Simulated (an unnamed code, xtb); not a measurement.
**Relative energy of two isomers of BH8NPSi+**

Structure a: `[SiH3]NB[PH3+]`, a singlet. Structure b: `NB[PH2+][SiH3]`, a singlet. Both are isolated ions in the gas phase, relaxed with BLYP-D3(BJ)/def2-SVP; the shapes shown needn't be the lowest conformers.

a (Å):

```xyz
12

B    -1.0127   -1.1416    1.4003
N    -0.5917    0.0663    1.9108
P    -1.9113   -1.2476   -0.3702
Si    0.2488    0.3017    3.5320
H    -0.6278    1.2096    4.3259
H     1.5666    0.9292    3.2275
H     0.3604   -1.0663    4.1049
H    -0.7382    0.9337    1.3781
H    -0.9033   -2.2231    1.9175
H    -1.2239   -2.1002   -1.2760
H    -2.0982   -0.0344   -1.0883
H    -3.2098   -1.8193   -0.2848
```

b (Å):

| atom | x (Å) | y (Å) | z (Å) |
| --- | --- | --- | --- |
| B | -1.8738 | 0.4182 | -0.8771 |
| N | -2.9751 | -0.3581 | -1.1646 |
| P | -1.5669 | 1.1087 | 0.9429 |
| Si | 0.3744 | 0.3223 | 1.9752 |
| H | -3.7221 | -0.6196 | -0.5149 |
| H | -3.1267 | -0.7278 | -2.1102 |
| H | -1.0165 | 0.7123 | -1.6686 |
| H | -2.6724 | 0.9076 | 1.8184 |
| H | -1.4697 | 2.5267 | 0.8717 |
| H | 0.4226 | 1.0453 | 3.2758 |
| H | 1.4435 | 0.6975 | 1.0090 |
| H | 0.1337 | -1.1432 | 2.0859 |

Quicker runs give these differences E(b) − E(a): GFN2-xTB +0.224 eV; HF/STO-3G −0.131 eV (at GFN2-xTB geometries); r2SCAN-D4/def2-SVP −0.240 eV (at GFN2-xTB geometries).

Q: Estimate E(b) − E(a) at the level CCSD(T)/def2-SVP + ΔMP2/def2-TZVPP.

A: Too close to call at this level: CCSD(T)/def2-SVP + ΔMP2/def2-TZVPP gives E(b) − E(a) = −0.050 eV.

How the difference moves with the method:

```
                             level              geometry  E(b) − E(a) (eV)  departure from the last row (eV)  job, with rough time for the two
                          GFN2-xTB              GFN2-xTB              +0.224                            +0.274                      optimisation
                         HF/STO-3G              GFN2-xTB              −0.131                            −0.081              single point, 0.46 s
                r2SCAN-D4/def2-SVP              GFN2-xTB              −0.240                            −0.190               single point, 3.1 s
              BLYP-D3(BJ)/def2-SVP  BLYP-D3(BJ)/def2-SVP              −0.150                            −0.100                optimisation, 38 s
                       HF/def2-SVP  BLYP-D3(BJ)/def2-SVP              −0.036                            +0.014           part of the CCSD(T) run
                      MP2/def2-SVP  BLYP-D3(BJ)/def2-SVP              −0.053                            −0.003           part of the CCSD(T) run
                  CCSD(T)/def2-SVP  BLYP-D3(BJ)/def2-SVP              −0.072                            −0.022                      single point
CCSD(T)/def2-SVP + ΔMP2/def2-TZVPP  BLYP-D3(BJ)/def2-SVP              −0.050                                                  single point, 27 s
```

As drawn, b has 1 P–Si, 1 N–H in place of 1 N–Si, 1 P–H.

GFN2-xTB puts the two in the other order. The largest departure from CCSD(T)/def2-SVP + ΔMP2/def2-TZVPP is that of GFN2-xTB, 0.274 eV. The last row adds to CCSD(T) the change of the MP2 difference between the two basis sets, here +0.022 eV.

With harmonic frequencies from BLYP-D3(BJ)/def2-SVP (ideal gas, rigid rotor, one conformer each, 298.15 K, 1 atm): the zero-point term adds +0.050 eV; ΔH is +0.004 and ΔG −0.012 eV.

The correlated steps freeze 12 core orbitals. Mirror images aren't counted in ΔG. Run with the unnamed code, xtb 6.7.1; the last row on 2 threads of Intel(R) Xeon(R) Platinum 8259CL CPU @ 2.50GHz (Skylake/Cascade Lake) on a shared host.

Wall times with 12 atoms in the input: unnamed code (12 runs), 0.22 to 99 s each. They ran on 2 threads of Intel Xeon Platinum 8259CL (Skylake/Cascade Lake). The times give a sense of scale. The machines were shared, and the unnamed code was a development build.
